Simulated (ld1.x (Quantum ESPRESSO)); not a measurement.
**PBE PAW dataset for terbium (Tb), scalar-relativistic all-electron reference.**

ld1.x (Quantum ESPRESSO) 7.5 was run on this input:

```
&input
   title='Tb', zed=65., rel=1, dft='PBE', iswitch=3,
   config='[Xe] 4f8.5 5d0.5 6s2 6p0',
   nld=4, rlderiv=4.20, eminld=-4.0, emaxld=5.0, deld=0.02
 /
 &inputp
   pseudotype=3, lpaw=.true., tm=.true., lloc=-2, rcloc=2.40,
   nlcc=.true., new_core_ps=.true., rcore=0.75,
   which_augfun='BESSEL', rmatch_augfun=0.95,
   file_pseudopw='Tb.UPF', file_wfcaegen='ae.wfc', file_wfcncgen='nc.wfc', file_beta='beta', file_chi='chi', file_wfcusgen='us.wfc'
 /
8
6S  1  0   2.00   0.00  2.95  3.70  0.0
6S  1  0   0.00   0.45  2.95  3.70  0.0
5P  2  1   6.00   0.00  2.05  2.20  0.0
6P  3  1   0.00   0.00  2.05  2.20  0.0
5D  3  2   0.50   0.00  2.90  3.85  0.0
5D  3  2   0.00   0.65  2.90  3.85  0.0
4F  4  3   8.50   0.00  1.00  1.25  0.0
4F  4  3   0.00   2.00  1.00  1.25  0.0
 &test
   configts(1)='4f8.5 5p6 5d0.5 6s2 6p0'
 /
```

Command:

```bash
ld1.x < Tb.in > Tb.out
```

The program printed (shortened: banner, matrices, multipoles, cross overlaps and the repeated all-electron block are left out):

```
[... start of the log left out ...]
     Required augmentation: BESSEL   radius:    0.950000
     Suggested rho cutoff for augmentation: 170.65 Ry

     Estimated PAW energy = -677.786237 Ryd

     ------------------- End of pseudopotential generation -------------------

     Computing logarithmic derivative in   4.18657

       Warning: n=1, l=0 expected 0 nodes, found 1
       Setting wfc to zero for this iteration
       (This warning will only be printed once per wavefunction)

       Zero norm: self consistency problem; state:  4 (l=  0, j=0.0)

       Warning: n=4, l=3 expected 0 nodes, found 1
       Setting wfc to zero for this iteration
       (This warning will only be printed once per wavefunction)

       Zero norm: self consistency problem; state:  1 (l=  3, j=0.0)

       Warning: n=3, l=2 expected 0 nodes, found 1
       Setting wfc to zero for this iteration
       (This warning will only be printed once per wavefunction)

       Zero norm: self consistency problem; state:  3 (l=  2, j=0.0)
       Zero norm: self consistency problem; state:  4 (l=  0, j=0.0)

 %%%%%%%%%%%%%%%%%%%%%%%%%%%%%%%%%%%%%%%%%%%%%%%%%%%%%%%%%%%%%%%%%%%%%%%%%%%%%%
     Error in routine new_paw_hamiltonian (1):
     negative rho
 %%%%%%%%%%%%%%%%%%%%%%%%%%%%%%%%%%%%%%%%%%%%%%%%%%%%%%%%%%%%%%%%%%%%%%%%%%%%%%

     stopping ...
```

The run stopped because the pseudo-density turned negative during the self-consistent test, most likely because a state had been found with a wrong node count and its wave set to zero before.

The run took about 0.94 s on one core of a shared server CPU.
